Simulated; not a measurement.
A set of 12 reactions (redistribution), with CCSD(T)/CBS values in kJ/mol:

```tsv
reaction	ΔE
`NB[SiH2]O` + `FCO[SiH2][SeH]` → `O[SiH2]OCF` + `NB[SiH2][SeH]`	-24.8
`B[CH2][GaH][CH3]` + `NBCl` → `[CH3][GaH][NH2]` + `BCBCl`	85.3
`CC(=S)[SeH]` + `B[SiH]1BS1` → `[SeH][SiH]1BS1` + `BC(C)=S`	-123.4
`CC[Si]Cl` + `C[N](C)[InH][OH]` → `CN(C)[Si]Cl` + `C[CH2][InH][OH]`	-98.4
`OB(O)S` + `B[Si](C)(N)F` → `BB(O)S` + `C[Si](N)(O)F`	-7.5
`[SiH3][SiH2][CH2][GaH2]` + `[SiH3][SiH2]BCl` → `Cl[SiH2][CH2][GaH2]` + `[SiH3]B[SiH2][SiH3]`	-5.9
`C[CH2][AlH][SiH3]` + `CCO[SiH2]Cl` → `[SiH3]CO[SiH2]Cl` + `C[CH2][AlH][CH3]`	-4.0
`CC1[SiH2]B1O` + `[Cl][Ge][Br]` → `CC1[SiH2]B1Cl` + `[OH][Ge][Br]`	55.9
`C[SiH2]B(O)O` + `F[SiH2]OP` → `C[SiH2]OP` + `OB(O)[SiH2]F`	16.2
`C[O][AlH][S][SiH3]` + `CC[SiH]` → `[AlH2][S][SiH3]` + `CC[Si]OC`	-7.9
`[OH][Ti]([F])([Cl])[Cl]` + `[CH3][Ti]([CH3])([F])[F]` → `[CH3][Ti]([OH])([Cl])[Cl]` + `[CH3][Ti]([F])([F])[F]`	-25.7
`C#C[Si](C)(C)Cl` + `CC[SeH]` → `C[Si](C)(C)Cl` + `C#CC[SeH]`	25.0
```

Calculated with an electronic-structure code (gas phase, PBE0-D4/def2-TZVP geometries, no zero-point term in ΔE). CCSD(T)/CBS adds triple-zeta CCSD(T) − MP2 to the extrapolated MP2 energy (def2 sets, frozen cores). DFT in def2-TZVPP. B3LYP here is the variant with VWN-RPA as its local correlation; programs differ in this. def2 core potentials past Kr. For Br, Ga, Ge, In, Se, Ti outer-core shells are correlated without core-valence functions, which leaves a few kJ/mol of doubt a bond. Scalar relativity is left out up to krypton. Each species was taken in one conformer, which may not be the lowest. Close contacts that the SMILES don't draw, and that count in the energies: S···B 2.13 Å in `BC(C)=S`; Ga···Cl 2.78 Å in `Cl[SiH2][CH2][GaH2]`.

(1) Give the mean, mean absolute and largest difference (level minus CCSD(T)/CBS, kJ/mol) for: PBE-D4, r2SCAN-D4, B2PLYP, r2SCAN, PBE0, B3LYP, HF/def2-TZVPP, SCS-MP2/def2-TZVPP, CCSD/def2-TZVPP, HF/def2-QZVPP, MP2/def2-QZVPP, SCS-MP2/def2-QZVPP, MP2/CBS(def2), CCSD/CBS(def2). (Estimate.)

The largest T1 diagnostic in the set is 0.024, for `[OH][Ti]([F])([Cl])[Cl]` (customary mark 0.02).

CCSD(T)/CBS is a level of theory with its own doubt, and the functionals carry their triple-zeta basis error, so these figures describe this set and don't rank the functionals.

Answers

(1) The program gave:
```csv
level,mean,mean absolute,largest
PBE-D4,1.8,5.7,-10.1
r2SCAN-D4,-0.2,3.1,8.3
B2PLYP,0.5,2.7,-6.2
r2SCAN,-0.2,3.1,8.5
PBE0,1.5,5.5,9.6
B3LYP,1.9,4.6,10.0
HF/def2-TZVPP,2.8,5.1,18.3
SCS-MP2/def2-TZVPP,-0.5,2.4,-6.2
CCSD/def2-TZVPP,1.2,2.1,4.7
HF/def2-QZVPP,2.5,5.0,19.0
MP2/def2-QZVPP,-2.5,2.8,-7.9
SCS-MP2/def2-QZVPP,-1.1,2.0,-5.5
MP2/CBS(def2),-2.9,3.1,-8.7
CCSD/CBS(def2),0.2,1.3,3.7
```

Wall-clock times of runs on species here (3 to 14 atoms): PBE-D4/def2-TZVPP single point (48 runs), 1.2 to 4.7 s each on 2 to 4 threads, plus one NVIDIA H100 GPU for 2 of the runs; r2SCAN-D4/def2-TZVPP single point (48 runs), 1.8 to 9.5 s each on 2 to 4 threads, plus one NVIDIA H100 GPU for 2 of the runs; PBE0-D4/def2-TZVP relaxation (48 runs), 10 s to 3.7 min each on 2 to 4 threads, plus one NVIDIA H100 GPU for 2 of the runs; CCSD(T)/def2-TZVPP single point (48 runs), 4.3 s to 16 min each on 2 to 4 threads, plus one NVIDIA H100 GPU for 2 of the runs. They ran on various AMD EPYC, Arm Neoverse and Intel Xeon processors (where recorded). Some hosts and some GPUs were shared, so the times are rough. The program was a development build.
